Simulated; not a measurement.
Computed with an electronic-structure code on PBE0-D4/def2-TZVP structures; ΔE is electronic, products minus reactants. CCSD(T)/CBS adds triple-zeta CCSD(T) − MP2 to the extrapolated MP2 energy (def2 sets, frozen cores). This one scheme is used for every species. Functionals use def2-TZVPP. Each species was taken in one conformer, which may not be the lowest.

`BOC[SiH2]Cl` + `O[SiH2]O` → `O[SiH](O)C[SiH2]Cl` + `BO`  (formal exchange of groups at a C–O bond)

```json
{"level": "ωB97X-V", "ΔE (kJ/mol)": "-129.9"}
{"level": "PBE0", "ΔE (kJ/mol)": "-130.4"}
```

**Question.** What does CCSD(T)/CBS give? (An estimate is asked.)

**Answer.** Computed: -135.9 kJ/mol. The listed levels differ from it by 6.0, 5.5 kJ/mol.

Largest T1 diagnostic among the species: 0.014.

The D4 term adds −12.1 kJ/mol with B3LYP and −6.8 kJ/mol with PBE0; it sums over pairs of atoms, weighted by their polarisabilities, and B3LYP, whose exchange is more repulsive, gets the larger term. From PBE to PBE0 (25 % exact exchange), in def2-TZVPP and without D4, ΔE moves by −5.8 kJ/mol. In def2-TZVPP, CCSD(T) changes the Hartree–Fock value by −18.7 kJ/mol (the triples alone add −1.9 kJ/mol) and MP2 changes it by −27.3 kJ/mol.

B3LYP here is the variant with VWN-RPA as its local correlation; programs differ in this.

CCSD(T)/CBS has its own doubt, a few kJ/mol and more with outer-core shells, so smaller differences from it don't rank the levels.

Wall times of runs on species here (5 to 13 atoms): PBE0-D4/def2-TZVPP single point (4 runs), 0.65 to 2.6 s each on 2 to 4 threads, plus one NVIDIA H100 GPU for one of the runs; PBE0-D4/def2-TZVP relaxation (4 runs), 3.9 to 41 s each on 2 to 4 threads, plus one NVIDIA H100 GPU for one of the runs. They ran on various AMD EPYC and Arm Neoverse processors (where recorded). Some hosts and some GPUs were shared with other jobs. The program was a development build.
